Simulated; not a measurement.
All-electron atom: the actinium anion Ac0.25- in [Rn] 7s2 6d(up 0.75, down 0.5) (fractional occupations, a model configuration).

Calculated with a radial shooting solver on a logarithmic mesh with Libxc functionals: scalar-relativistic Kohn-Sham, BLYP, spin-polarised, spherical densities, point nucleus.

Energy parts (Ry):
| part | energy |
|---|---|
| total | -51410.1999 |
| kinetic | 59740.3464 |
| electron-nucleus | -129538.6694 |
| Hartree | 19280.1358 |
| exchange-correlation | -892.0127 |

Orbitals (lengths in bohr, moments of r in powers of bohr; <r^-3> diverges for s and p1/2):
| orbital | occ. | eigenvalue (Ry) | <r^-3> | <r^4> |
|---|---|---|---|---|
| 1s down | 1 | -7874.075 | - | 2.324e-07 |
| 1s up | 1 | -7874.075 | - | 2.324e-07 |
| 2s up | 1 | -1453.509 | - | 0.00003237 |
| 2s down | 1 | -1453.509 | - | 0.00003237 |
| 2p up | 3 | -1219.961 | 41350 | 0.00002864 |
| 2p down | 3 | -1219.960 | 41350 | 0.00002864 |
| 3s up | 1 | -362.3448 | - | 0.001146 |
| 3s down | 1 | -362.3448 | - | 0.001146 |
| 3p up | 3 | -296.9775 | 9900 | 0.001339 |
| 3p down | 3 | -296.9774 | 9900 | 0.001339 |
| 3d up | 5 | -237.5207 | 1131 | 0.001031 |
| 3d down | 5 | -237.5206 | 1131 | 0.001031 |
| 4s up | 1 | -89.91698 | - | 0.02368 |
| 4s down | 1 | -89.91683 | - | 0.02368 |
| 4p up | 3 | -68.54914 | 2553 | 0.03254 |
| 4p down | 3 | -68.54900 | 2553 | 0.03254 |
| 4d up | 5 | -46.11316 | 263.8 | 0.04159 |
| 4d down | 5 | -46.11300 | 263.8 | 0.04159 |
| 4f up | 7 | -21.97326 | 57.68 | 0.05187 |
| 4f down | 7 | -21.97307 | 57.68 | 0.05187 |
| 5s up | 1 | -19.18813 | - | 0.4562 |
| 5s down | 1 | -19.18758 | - | 0.4562 |
| 5p up | 3 | -12.74100 | 572.4 | 0.7587 |
| 5p down | 3 | -12.74049 | 572.4 | 0.7587 |
| 5d up | 5 | -5.75947 | 46.55 | 1.690 |
| 5d down | 5 | -5.75900 | 46.55 | 1.689 |
| 6s up | 1 | -2.86379 | - | 11.78 |
| 6s down | 1 | -2.86150 | - | 11.75 |
| 6p up | 3 | -1.35937 | 88.37 | 29.59 |
| 6p down | 3 | -1.35503 | 88.60 | 29.50 |
| 7s up | 1 | -0.19618 | - | 815.9 |
| 7s down | 1 | -0.19146 | - | 836.2 |
| 6d up | 0.75 | -0.06372 | 2.621 | 659.7 |
| 6d down | 0.5 | -0.05815 | 2.596 | 701.6 |

The highest occupied level is 6d down at -0.791 eV. Spin moment in Bohr magnetons: 0.25. The density falls to 0.001 e/bohr^3 at r = 5.65 bohr. Summed over all electrons, <r^2> = 121.3 bohr^2, which gives a Langevin (diamagnetic) susceptibility term of -96.1 x 10^-6 cm^3/mol.

Timing: the calculation behind this took 0.55 s on one thread (processor not recorded).
